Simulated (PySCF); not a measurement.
PySCF was given this input:
```python
from pyscf import gto, scf, cc

mol = gto.M(
    atom='''
C    -3.401778    0.906730   -0.378940
O    -2.121152    0.591730    0.105345
C    -1.782226   -0.761431   -0.069800
C    -0.338362   -0.960578    0.375386
O     0.521024   -0.618306   -0.687478
C     1.864162   -0.601380   -0.383020
C     2.315159    0.763836    0.336576
O     3.554817    0.695160    0.719511
H    -4.175955    0.327140    0.139460
H    -3.478665    0.713602   -1.455614
H    -3.552568    1.966707   -0.187965
H    -2.449094   -1.401125    0.529711
H    -1.873919   -1.050431   -1.126685
H    -0.165626   -2.003789    0.676052
H    -0.150606   -0.308254    1.241192
H     2.413977   -0.635960   -1.325118
H     2.170529   -1.426488    0.270326
H     2.069913    1.600521   -0.346163
H     1.612768    0.786343    1.204565
''',
    basis='sto-3g',
    charge=0,
    spin=1,
    verbose=4,
)

mf = scf.UHF(mol)
mf.kernel()

mycc = cc.CCSD(mf)
mycc.kernel()
et = mycc.ccsd_t()
print('E(CCSD(T)) = %.10f' % (mycc.e_tot + et))
```

**Question.** What does this run give for the SCF-reference HOMO energy, number of basis functions, nuclear repulsion energy, SCF-reference dipole moment, SCF-reference Mulliken (on the basis functions themselves) charges in atom order, SCF-reference <S^2>?

**Answer.** 
- SCF-reference HOMO energy: -8.54 eV
- number of basis functions: 51
- nuclear repulsion energy: 389.4063 Eh
- SCF-reference dipole moment: 2.25 D
- SCF-reference Mulliken (on the basis functions themselves) charges in atom order: C1 -0.06, O2 -0.26, C3 0.02, C4 0.02, O5 -0.26, C6 0.03, C7 -0.01, O8 -0.14, H9 0.05, H10 0.06, H11 0.07, H12 0.05, H13 0.06, H14 0.06, H15 0.06, H16 0.07, H17 0.06, H18 0.05, H19 0.06
- SCF-reference <S^2>: 0.758

These values belong to the state on which the SCF converged, which isn't shown to be the lowest.
